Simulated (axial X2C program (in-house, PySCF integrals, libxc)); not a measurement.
AtF⁻: cheaper levels and CCSD(T), 2c

Computed with an axial X2C code built on PySCF integrals. Two-component (2c) means X2C with spin–orbit coupling and atomic mean-field two-electron Coulomb and Gaunt terms. Basis: At dyall-acv3z [13s15p11d6f1g], F dyall-av3z [7s6p3d2f] (cores contracted in-house); Gaussian nuclei, density fitting, unrestricted open shells. Masses: At 209.987 u, F 18.998 u.

State: Ω = 1/2 (⟨Sz⟩ = 0.36, ⟨Lz⟩ = 0.14 at HF); fragments At + F- for PBE0, MP2, CCSD, PW91, CCSD(T); At- + F for HF.

| level | Re (Å) | ωe (cm⁻¹) | De (eV) |
| --- | --- | --- | --- |
| PBE0 | 2.429 | 257.1 | 1.38 |
| HF | 2.473 | 229.6 | n/a |
| MP2 | 2.415 | 275.0 | 1.13 |
| CCSD | 2.423 | 266.7 | 1.15 |
| PW91 | 2.473 | 233.5 | 1.50 |

Correlated methods: 15 electrons correlated (number of frozen shells: At 5 s, 4 p, 3 d, 1 f; F 1 s), 261 virtual spin orbitals or spinors in MP2, 90 natural virtuals in coupled cluster.

CCSD(T), same Hamiltonian and basis:

Re = 2.423 Å, ωe = 269.7 cm⁻¹; T1 = 0.017 (Lee–Taylor normalisation).

Problem. Give the differences from CCSD(T) in the columns below.

Solution. 

```csv
level,ΔRe (Å),Δωe (cm⁻¹)
PBE0,0.006,-12.6
HF,0.050,-40.1
MP2,-0.008,5.3
CCSD,0.000,-3.0
PW91,0.050,-36.2
```

The state is one determinant whose occupation by symmetry is held fixed; it was picked as the lowest of a PBE0 search that is not exhaustive. Dissociation energies refer to the lowest single-determinant-based atoms at the same level and basis. De is not given where an atomic determinant may have missed its ground term or J level, or where the truncated virtual space spoils (T). Density functionals use the spin component along the axis (collinear). CCSD and (T) use frozen natural virtuals with an MP2 correction for the truncation; (T) itself is uncorrected, so its De runs slightly low. The functionals have no current-density term, which raises determinants with orbital currents, atoms included. The highest occupied level of some functionals is positive through self-interaction error; at Hartree–Fock it is bound. With the outer-core shells frozen, correlated bond lengths of heavy atoms tend to come out a few hundredths of an ångström too long.

Cost: 5 timed runs behind this (inputs of 2 atoms) took 3 to 56 s of wall time each (median 7.7 s), on one thread of AMD EPYC 9B14 (Zen 4). The hosts were shared with other jobs, which can slow a run.
